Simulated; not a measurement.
The dubnium ion Db+, 104 electrons, occupied as [Rn] 5f14 6d1 7s2 7p1 (not the ground configuration). Calculated with a radial shooting solver on a logarithmic mesh with Libxc functionals: scalar-relativistic Kohn-Sham, PBE, spin-unpolarised, spherical densities, finite nucleus; Fermi nuclear charge, rms radius 5.96 fm (estimated from 0.836 A^(1/3) + 0.57 fm).

Normalised radial functions P(r) = r R(r), r in bohr:

```
   r/bohr * 6s, o 6d, + 7p (the largest magnitude, 1.13, reaches the edge; | marks zero, & curves that meet)
 0.001743                             &  *
   0.0024                             &   *
 0.003305                             &   *
 0.004588                             &   *
 0.006319                             &  *
 0.008701                             o+*
  0.01208                             &+
  0.01663                          *  o+
  0.02309                        *    |o+
   0.0318                       *     |+o
  0.04379                           * +  o
  0.06079                            +|   &
  0.08372                           + |   o   *
   0.1153                            +|o  *
     0.16                      *   o  |+
   0.2204                   *    o    |  +
    0.306                           o +   *
   0.4214                         +   |    o          *
   0.5803                          +  |  *    o
   0.8055        *                    o  +
    1.109  *               o          |      +
     1.54            o*               | +
    2.121            o         + *    |
     2.92                +o          *|
    4.054                +       o    *
    5.583                     +     o *
    7.689                          +  &
    10.67                             &
```

6s: eigenvalue -96.226 eV, 5 radial nodes at r = 0.0118, 0.0506, 0.131, 0.285, 0.601 bohr, <r> = 1.11 bohr, 90 % of the charge inside 1.57 bohr. 6d: eigenvalue -13.102 eV, 3 radial nodes at r = 0.129, 0.335, 0.817 bohr, <r> = 2.18 bohr, 90 % of the charge inside 3.33 bohr. 7p: eigenvalue -7.814 eV, 5 radial nodes at r = 0.0497, 0.140, 0.316, 0.680, 1.68 bohr, <r> = 3.91 bohr, 90 % of the charge inside 5.68 bohr.

Time and hardware: the calculation behind this needed 0.23 s (wall time) on one thread (processor not recorded).
